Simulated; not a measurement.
The numbers below are computed, except where a source is named.
Hs IV, configuration [Rn] 5f14 6d4.5 7s0.5 (fractional occupations, a model configuration).

Code: a radial shooting solver on a logarithmic mesh with Libxc functionals. Model: scalar-relativistic Kohn-Sham, r2SCAN, spin-unpolarised, spherical densities, finite nucleus; meta-GGA in the generalised Kohn-Sham scheme; Fermi nuclear charge, rms radius 5.97 fm (estimated from 0.836 A^(1/3) + 0.57 fm).

Energy parts (eV):
part                       energy
total                 -1157256.66
kinetic                1486449.81
electron-nucleus      -3040511.59
Hartree                 414086.19
exchange-correlation    -17281.07

Orbitals (lengths in bohr, moments of r in powers of bohr; <r^-3> diverges for s and p1/2; r(90%) holds 90 % of the orbital's charge):
1s: occ. 2; eigenvalue (eV) -174332.4; <r^4> 7.846e-08; r(90%) 0.0199
2s: occ. 2; eigenvalue (eV) -34926.88; <r^4> 9.792e-06; r(90%) 0.0696
2p: occ. 6; eigenvalue (eV) -26914.32; <r^-3> 97510; <r^4> 0.00001108; r(90%) 0.0717
3s: occ. 2; eigenvalue (eV) -9300.872; <r^4> 0.0003462; r(90%) 0.169
3p: occ. 6; eigenvalue (eV) -7145.622; <r^-3> 25300; <r^4> 0.0004874; r(90%) 0.185
3d: occ. 10; eigenvalue (eV) -5729.041; <r^-3> 2336; <r^4> 0.0003899; r(90%) 0.175
4s: occ. 2; eigenvalue (eV) -2627.469; <r^4> 0.006515; r(90%) 0.350
4p: occ. 6; eigenvalue (eV) -1927.499; <r^-3> 7230; <r^4> 0.01014; r(90%) 0.391
4d: occ. 10; eigenvalue (eV) -1385.407; <r^-3> 626.9; <r^4> 0.01239; r(90%) 0.413
4f: occ. 14; eigenvalue (eV) -867.4553; <r^-3> 146.3; <r^4> 0.01165; r(90%) 0.408
5s: occ. 2; eigenvalue (eV) -675.4602; <r^4> 0.09920; r(90%) 0.688
5p: occ. 6; eigenvalue (eV) -447.0814; <r^-3> 1970; <r^4> 0.1755; r(90%) 0.794
5d: occ. 10; eigenvalue (eV) -253.2259; <r^-3> 149.2; <r^4> 0.3123; r(90%) 0.919
6s: occ. 2; eigenvalue (eV) -137.1776; <r^4> 1.959; r(90%) 1.45
6p: occ. 6; eigenvalue (eV) -78.8028; <r^-3> 357.8; <r^4> 4.934; r(90%) 1.83
5f: occ. 14; eigenvalue (eV) -74.6388; <r^-3> 23.48; <r^4> 0.9900; r(90%) 1.22
6d: occ. 4.5; eigenvalue (eV) -33.3227; <r^-3> 15.90; <r^4> 21.85; r(90%) 2.68
7s: occ. 0.5; eigenvalue (eV) -32.5889; <r^4> 56.75; r(90%) 3.38

The highest occupied level is 7s at -32.589 eV. The electron density at the nucleus is 2.819e+07 e/bohr^3 (large components only). Summed over all electrons, <r^2> = 54.05 bohr^2, which gives a Langevin (diamagnetic) susceptibility term of -42.8 x 10^-6 cm^3/mol.

Timing: the run behind this needed 0.24 s on one thread (processor not recorded).
